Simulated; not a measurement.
Hs19+, configuration [Xe] 4f14 5d10 5f(5/2: 6, 7/2: 2) 6s1 6p(1/2: 2, 3/2: 0) (not the ground configuration).

Calculated with a radial shooting solver on a logarithmic mesh with Libxc functionals: Dirac Kohn-Sham, BLYP, spin-unpolarised, spherical densities, finite nucleus; Fermi nuclear charge, rms radius 5.97 fm (estimated from 0.836 A^(1/3) + 0.57 fm).

Energy parts (eV):
part                       energy
total                 -1162992.18
kinetic                1598112.70
electron-nucleus      -3125961.26
Hartree                 382197.91
exchange-correlation    -17341.52

Orbitals (lengths in bohr, moments of r in powers of bohr):
| orbital | occ. | eigenvalue (eV) | <1/r> | <r> |
|---|---|---|---|---|
| 1s1/2 | 2 | -173904.8 | 169.8 | 0.01052 |
| 2s1/2 | 2 | -35044.80 | 44.91 | 0.04319 |
| 2p1/2 | 2 | -34097.35 | 45.30 | 0.03386 |
| 2p3/2 | 4 | -25263.65 | 27.52 | 0.04654 |
| 3s1/2 | 2 | -9593.285 | 15.89 | 0.1139 |
| 3p1/2 | 2 | -9135.077 | 15.89 | 0.1056 |
| 3p3/2 | 4 | -7016.919 | 11.16 | 0.1282 |
| 3d3/2 | 4 | -6297.512 | 11.06 | 0.1095 |
| 3d5/2 | 6 | -5919.047 | 10.30 | 0.1157 |
| 4s1/2 | 2 | -2972.660 | 6.793 | 0.2444 |
| 4p1/2 | 2 | -2751.554 | 6.708 | 0.2402 |
| 4p3/2 | 4 | -2155.560 | 5.095 | 0.2818 |
| 4d3/2 | 4 | -1809.889 | 4.928 | 0.2736 |
| 4d5/2 | 6 | -1709.785 | 4.658 | 0.2849 |
| 4f5/2 | 6 | -1255.738 | 4.440 | 0.2645 |
| 4f7/2 | 8 | -1226.657 | 4.340 | 0.2698 |
| 5s1/2 | 2 | -1036.147 | 3.153 | 0.4839 |
| 5p1/2 | 2 | -938.8953 | 3.053 | 0.4926 |
| 5p3/2 | 4 | -768.3659 | 2.442 | 0.5707 |
| 5d3/2 | 4 | -624.2949 | 2.257 | 0.6011 |
| 5d5/2 | 6 | -598.4244 | 2.154 | 0.6231 |
| 6s1/2 | 1 | -459.1572 | 1.555 | 0.9153 |
| 5f5/2 | 6 | -425.9672 | 1.858 | 0.6930 |
| 5f7/2 | 2 | -420.0294 | 1.824 | 0.7039 |
| 6p1/2 | 2 | -419.9290 | 1.481 | 0.9534 |
| 6p3/2 | 0 | -368.8441 | 1.253 | 1.079 |

The highest occupied level is 6p1/2 at -419.93 eV. Summed over all electrons, <r^2> = 17.15 bohr^2, which gives a Langevin (diamagnetic) susceptibility term of -13.6 x 10^-6 cm^3/mol.

The run behind this needed 0.24 s of wall time on one thread (processor not recorded).
